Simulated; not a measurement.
The numbers below are computed, except where a source is named.
U LXXVI, configuration [Ne] 3s2 3p5.

Level of theory: Dirac Kohn-Sham, PBE, spin-unpolarised, spherical densities, point nucleus; open shells fill j = l - 1/2 first (a radial shooting solver on a logarithmic mesh with Libxc functionals).

Energy parts (eV):
total: -572456.61
kinetic: 738804.79
electron-nucleus: -1355670.18
Hartree: 50810.38
exchange-correlation: -6401.60

Orbitals (lengths in bohr, moments of r in powers of bohr):
orbital  occ.  eigenvalue (eV)       <r^4>
1s1/2       2        -122529.4   1.950e-07
2s1/2       2        -28114.15  0.00002540
2p1/2       2        -27405.24  0.00001448
2p3/2       4        -23508.83  0.00002687
3s1/2       2        -11120.85   0.0007224
3p1/2       2        -10855.76   0.0005921
3p3/2       3        -9814.021   0.0008870
3d3/2       0        -9484.283   0.0005077
3d5/2       0        -9257.579   0.0005704
4s1/2       0        -5850.365    0.008318
4p1/2       0        -5736.101    0.007652
4p3/2       0        -5328.347     0.01028

The highest occupied level is 3p3/2 at -9814.0 eV. Summed over all electrons, <r^2> = 0.1837 bohr^2, which gives a Langevin (diamagnetic) susceptibility term of -0.145 x 10^-6 cm^3/mol. The density falls to 0.001 e/bohr^3 at r = 0.46 bohr. For comparison, the ionisation energy in NIST's Atomic Spectra Database is 9870 eV (theoretical). In exact Kohn-Sham theory the highest level is minus the ionisation energy; the functional's error, spin-orbit coupling or QED terms that a run lacks, the filling of open shells and the uncertainty of a tabulated value can all part the two.

Beside tabulated values, note that spin-unpolarised runs miss the spin-polarisation part of the exchange energy of open shells.

Run time: the run behind this took 0.07 s (wall time) on one thread (processor not recorded).
